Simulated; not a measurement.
Values are calculated unless marked as measured or tabulated.
Ra3+, configuration [Hg] 6p5. Level of theory: Dirac Kohn-Sham, BLYP, spin-unpolarised, spherical densities, finite nucleus; open shells are shared between the two j in proportion to 2j + 1; Fermi nuclear charge, rms radius 5.7211 fm (a radial shooting solver on a logarithmic mesh with Libxc functionals).

Unscreened Slater integrals over Kohn-Sham orbitals (eV). Large and small components are both included.

| integral | value |
|---|---|
| F0(6p3/2,6p3/2) | 11.863 |
| F2(6p3/2,6p3/2) | 6.5196 |
| F0(6p3/2,6p1/2) | 12.468 |
| G2(6p3/2,6p1/2) | 6.5558 |
| F0(6p3/2,6s1/2) | 13.025 |
| G1(6p3/2,6s1/2) | 7.8474 |
| F0(6p3/2,5d5/2) | 14.462 |
| F2(6p3/2,5d5/2) | 4.7784 |
| G1(6p3/2,5d5/2) | 1.4780 |
| G3(6p3/2,5d5/2) | 1.3937 |
| F0(6p1/2,6p1/2) | 13.225 |
| F0(6p1/2,6s1/2) | 13.942 |
| G1(6p1/2,6s1/2) | 9.5398 |
| F0(6p1/2,5d5/2) | 15.866 |
| G3(6p1/2,5d5/2) | 2.0870 |
| F0(6s1/2,6s1/2) | 14.833 |
| F0(6s1/2,5d5/2) | 17.394 |
| G2(6s1/2,5d5/2) | 3.3407 |
| F0(5d5/2,5d5/2) | 24.294 |
| F2(5d5/2,5d5/2) | 12.865 |
| F4(5d5/2,5d5/2) | 8.7190 |

Run time: the run behind this took 0.22 s on one thread (processor not recorded).
